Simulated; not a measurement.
Consider the hydrogenolysis of a C–Cl bond: `B[SiH2]CCl` + H₂ → `B[SiH2]C` + HCl.

Gas-phase electronic energies from the program, PBE0-D4/def2-TZVP geometries. CCSD(T)/CBS is the MP2 limit (def2-TZVPP, def2-QZVPP) plus CCSD(T) − MP2 in def2-TZVPP, frozen cores. This one scheme is used for every species. DFT in def2-TZVPP. Each species was taken in one conformer, which may not be the lowest. Close contacts that the SMILES don't draw, and that count in the energies: Cl···B 2.22 Å in `B[SiH2]CCl`.

```json
{"level": "BLYP-D4", "ΔE (kJ/mol)": "-83.2"}
{"level": "B2PLYP", "ΔE (kJ/mol)": "-99.4"}
{"level": "PBE", "ΔE (kJ/mol)": "-80.0"}
{"level": "CCSD/CBS(def2)", "ΔE (kJ/mol)": "-103.5"}
```

Question: What does CCSD(T)/CBS give? (An estimate is asked.)

Answer: The calculation gave: -92.0 kJ/mol. The listed levels differ from it by 8.8, -7.4, 12.0, -11.5 kJ/mol.

Largest T1 diagnostic among the species: 0.011.

From r2SCAN to r2SCAN0 (25 % exact exchange), in def2-TZVPP and without D4, ΔE moves by −7.0 kJ/mol. At CCSD(T), def2-SVP lies −13.9 kJ/mol from the extrapolated value and def2-TZVPP −4.0 kJ/mol. The D4 term adds +12.1 kJ/mol with B3LYP and +6.1 kJ/mol with PBE0; it sums over pairs of atoms, weighted by their polarisabilities, and B3LYP, whose exchange is more repulsive, gets the larger term.

B3LYP here is the variant with VWN-RPA as its local correlation; programs differ in this.

CCSD(T)/CBS has its own doubt, a few kJ/mol and more with outer-core shells, so smaller differences from it don't rank the levels.

Wall-clock times of runs on species here (2 to 10 atoms): CCSD(T)/def2-QZVPP single point (2 runs), 0.15 to 0.95 s each; BLYP-D4/def2-TZVPP single point (4 runs), 0.1 to 3.2 s each; CCSD(T)/def2-TZVPP single point (4 runs), 0.1 s to 1.9 min each; PBE0-D4/def2-TZVP vibrational analysis (4 runs), 0.15 s to 2.9 min each. They ran on 2 threads of Arm Neoverse V2 (where recorded). Some hosts were shared, so the times are rough. The program was a development build.
